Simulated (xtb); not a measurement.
C4H5O3, doublet, at a GFN2-xTB geometry. Base run: GFN2-xTB run with xtb.

Input for xtb:
```
$ xtb mol.xyz --gfn 2 --uhf 1 --json

# file mol.xyz
12

C     -2.15067560     0.74350382     0.15158791
C     -1.05986199     0.08425735    -0.57504673
C     -0.61103755    -1.28156411     0.06243273
O      0.71985863    -1.05379853     0.45559543
C      1.12041832     0.18444962     0.10502653
O      2.20097324     0.62109308     0.31602604
O      0.13788609     0.85047907    -0.51530029
H     -1.92380132     1.40052163     0.96689958
H     -3.16763097     0.57378294    -0.13574301
H     -1.31982611    -0.06193467    -1.63134197
H     -1.20932328    -1.53438179     0.94204435
H     -0.64222117    -2.10405719    -0.65643091
```

The base run was repeated with changes; each row names its change, and settings that it needs were set with it.

```json
[
 {"change": "base", "ΔE vs base (kcal/mol)": "0.000", "dipole (D)": "5.75", "SCF cycles": "10"},
 {"change": "etemp = 5000", "ΔE vs base (kcal/mol)": "-1.60", "dipole (D)": "5.50", "SCF cycles": "11"},
 {"change": "acc = 0.1", "ΔE vs base (kcal/mol)": "0.000", "dipole (D)": "5.75", "SCF cycles": "12"},
 {"change": "acc = 30", "ΔE vs base (kcal/mol)": "0.000", "dipole (D)": "5.75", "SCF cycles": "7"},
 {"change": "file = coord", "ΔE vs base (kcal/mol)": "0.000", "dipole (D)": "5.75", "SCF cycles": "10"},
 {"change": "alpb = benzene", "ΔE vs base (kcal/mol)": "-7.59", "dipole (D)": "6.24", "SCF cycles": "10"}
]
```

ALPB and GBSA are two models with their own fitted parameters for each solvent, which aren't always the measured dielectric constant.
